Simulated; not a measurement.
Pu I, 94 electrons, occupied as [Rn] 5f6 7s2 (the NIST ground configuration).

Method: scalar-relativistic Kohn-Sham, r2SCAN, spin-unpolarised, spherical densities, finite nucleus; meta-GGA in the generalised Kohn-Sham scheme; Fermi nuclear charge, rms radius 5.8948 fm; computed with a radial shooting solver on a logarithmic mesh with Libxc functionals.

Energy parts (hartree):
part                       energy
total                 -29552.6127
kinetic                35025.1733
electron-nucleus      -75059.4297
Hartree                10972.5538
exchange-correlation    -490.9102

Orbitals (lengths in bohr, moments of r in powers of bohr; <r^-3> diverges for s and p1/2; r(max) is where P^2 peaks; r(90%) holds 90 % of the orbital's charge):
1s: occ. 2; eigenvalue (hartree) -4494.833; r(max) 0.007815; r(90%) 0.0245; <r^2> 0.0002464
2s: occ. 2; eigenvalue (hartree) -848.7546; r(max) 0.04671; r(90%) 0.0868; <r^2> 0.003668
2p: occ. 6; eigenvalue (hartree) -700.1177; <r^-3> 52100; r(max) 0.04015; r(90%) 0.0851; <r^2> 0.003317
3s: occ. 2; eigenvalue (hartree) -216.3189; r(max) 0.1323; r(90%) 0.210; <r^2> 0.02347
3p: occ. 6; eigenvalue (hartree) -175.1265; <r^-3> 12770; r(max) 0.1356; r(90%) 0.221; <r^2> 0.02538
3d: occ. 10; eigenvalue (hartree) -140.3748; <r^-3> 1387; r(max) 0.1111; r(90%) 0.208; <r^2> 0.02120
4s: occ. 2; eigenvalue (hartree) -56.09553; r(max) 0.2944; r(90%) 0.442; <r^2> 0.1078
4p: occ. 6; eigenvalue (hartree) -42.60360; <r^-3> 3396; r(max) 0.3154; r(90%) 0.481; <r^2> 0.1263
4d: occ. 10; eigenvalue (hartree) -29.33007; <r^-3> 338.2; r(max) 0.3184; r(90%) 0.511; <r^2> 0.1377
4f: occ. 14; eigenvalue (hartree) -15.43433; <r^-3> 76.11; r(max) 0.2761; r(90%) 0.526; <r^2> 0.1355
5s: occ. 2; eigenvalue (hartree) -12.55391; r(max) 0.6098; r(90%) 0.904; <r^2> 0.4595
5p: occ. 6; eigenvalue (hartree) -8.35260; <r^-3> 812.8; r(max) 0.6773; r(90%) 1.03; <r^2> 0.5845
5d: occ. 10; eigenvalue (hartree) -3.97427; <r^-3> 66.88; r(max) 0.7620; r(90%) 1.23; <r^2> 0.8092
5f: occ. 6; eigenvalue (hartree) -0.06665; <r^-3> 6.443; r(max) 0.9900; r(90%) 2.39; <r^2> 2.686
6s: occ. 2; eigenvalue (hartree) -1.84359; r(max) 1.299; r(90%) 2.03; <r^2> 2.269
6p: occ. 6; eigenvalue (hartree) -0.85365; <r^-3> 124.6; r(max) 1.560; r(90%) 2.57; <r^2> 3.558
7s: occ. 2; eigenvalue (hartree) -0.14427; r(max) 3.577; r(90%) 6.17; <r^2> 19.95

The highest occupied level is 5f at -1.814 eV. For comparison, the ionisation energy in NIST's Atomic Spectra Database is 6.026 eV (measured). In exact Kohn-Sham theory the highest level is minus the ionisation energy, but local and semilocal functionals leave it too shallow, through self-interaction and a potential that decays too fast; potentials with the right tail come closer. The density falls to 0.001 e/bohr^3 at r = 5.28 bohr. The electron density at the nucleus is 8.023e+06 e/bohr^3 (large components only). Summed over all electrons, <r^2> = 99.11 bohr^2, which gives a Langevin (diamagnetic) susceptibility term of -78.5 x 10^-6 cm^3/mol.

Beside tabulated values, note that spin-unpolarised runs miss the spin-polarisation part of the exchange energy of open shells, and scalar-relativistic runs lack spin-orbit coupling.

The calculation behind this took 8.5 s (wall time) on one thread (processor not recorded).
